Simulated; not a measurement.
CH5ClOSi (`OC([SiH3])Cl`). Total charge 0; spin multiplicity 1.

```xyz
9

O     1.454    0.771   -0.118
C     0.572   -0.172    0.364
Si   -1.073   -0.061   -0.584
Cl    0.184    0.103    2.127
H     2.309    0.667    0.314
H     0.990   -1.183    0.356
H    -1.644    1.290   -0.382
H    -1.977   -1.108   -0.049
H    -0.815   -0.308   -2.026
```

(1) What are the harmonic wavenumbers in cm⁻¹ at PBE0-D4/def2-TZVP (finite differences of forces, unscaled)? (Estimate.)

(2) Is this a minimum?

(3) Give the ideal-gas thermochemistry at 298.15 K and 1 bar (rigid rotor, harmonic oscillator; point group C1, symmetry number 1).

(4) And at 400, 500, 600, 800 and 1000 K?

## Answers

(1) Computed: 145, 178, 274, 340, 440, 521, 630, 709, 754, 911, 935, 942, 1119, 1171, 1266, 1404, 2231, 2251, 2265, 3061, 3815.

(2) Yes, all 21 modes are real.

(3) Zero-point energy 151.7 kJ/mol; H(298) − E = 169.8 kJ/mol; entropy 321.6 J/(mol·K), of which translation 165.9, rotation 110.7, vibration 45.1; G(298) − E = 73.9 kJ/mol.

(4) 
| T (K) | H − E (kJ/mol) | S (J/mol/K) | G − E (kJ/mol) |
| --- | --- | --- | --- |
| 400 | 180.3 | 351.7 | 39.6 |
| 500 | 192.2 | 378.3 | 3.0 |
| 600 | 205.4 | 402.3 | -36.0 |
| 800 | 234.7 | 444.3 | -120.8 |
| 1000 | 266.9 | 480.2 | -213.3 |

Wall-clock times of runs on this molecule (9 atoms): PBE0-D4/def2-TZVP relaxation, 26 s; PBE0-D4/def2-TZVP vibrational analysis, 2.4 min. They ran on 2 threads of Arm Neoverse V2. The hosts were shared, and the program was a development build.
